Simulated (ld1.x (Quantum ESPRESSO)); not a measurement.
At (Z = 85) TM: all-electron and pseudo phase curves

- Element: At
- Generator: ld1.x (Quantum ESPRESSO) 7.5
- Type: norm-conserving Troullier–Martins (Kleinman–Bylander form)
- Functional: PBEsol
- Relativity: scalar-relativistic
- Frozen core: [Xe] 4f14
- Valence charge: 17
- Reference configuration: 5d10 6s2 6p5
- Partial waves: 6s (bound): rc 1.65 bohr; 6p (bound): rc 2.05 bohr; 5d (bound): rc 1.60 bohr
- Local potential: all-electron potential smoothed inside 1.75 bohr (lloc = -1)
- Core correction: none

The phase is arctan(r·u′/u) with u = r·R(r), unwrapped; energies in Ry, scanned from -5 to 5 Ry. A pole is an energy at which the radial function vanishes at the test radius. The pseudo phase is shifted by a multiple of π to meet the all-electron one at the reference energy, and phase errors are pseudo minus all-electron; the curves can meet again beyond the range given. Levels narrower than the energy grid can be missing from the lists of poles.

Question: For each channel, where are the poles, and over which energies does the pseudopotential scatter like the atom?

Answer:

| channel | radius (bohr) | reference energy (Ry) | poles, all-electron | poles, pseudo | unbroken range about the reference energy with phases within 0.05 rad | phase error 1 Ry above the reference energy (rad) |
| --- | --- | --- | --- | --- | --- | --- |
| s | 2.26 | -1.43 | 0.45 | -4.28, 0.45 | -4.2 to 4.1 | +0.001 |
| p | 2.26 | -0.49 | 2.81 | 0.75, 3.45 | below 0.3 | -0.097 |
| d | 2.26 | -2.91 | -2.73 | -2.73 | below 1.5 | +0.001 |

Note: ghost state, extra bound levels that the all-electron valence spectrum of the same l lacks: s at -58.5 eV. A true bound ghost makes a file unfit for plane-wave use.

Phases in the d channel:

| E (Ry) | all-electron | pseudo |
| --- | --- | --- |
| -5.00 | 1.347 | 1.347 |
| -4.48 | 1.323 | 1.324 |
| -3.96 | 1.282 | 1.282 |
| -3.44 | 1.156 | 1.157 |
| -2.92 | -1.272 | -1.272 |
| -2.40 | -1.699 | -1.699 |
| -1.88 | -1.774 | -1.773 |
| -1.36 | -1.823 | -1.821 |
| -0.84 | -1.871 | -1.869 |
| -0.32 | -1.931 | -1.928 |
| 0.20 | -2.017 | -2.011 |
| 0.72 | -2.158 | -2.144 |
| 1.24 | -2.424 | -2.393 |
| 1.76 | -2.978 | -2.904 |
| 2.28 | -3.720 | -3.640 |
| 2.80 | -4.162 | -4.116 |
| 3.32 | -4.375 | -4.348 |
| 3.84 | -4.492 | -4.473 |
| 4.36 | -4.566 | -4.550 |
| 4.88 | -4.617 | -4.604 |

The calculation behind this took 4.7 s of wall time on one thread (processor not recorded).
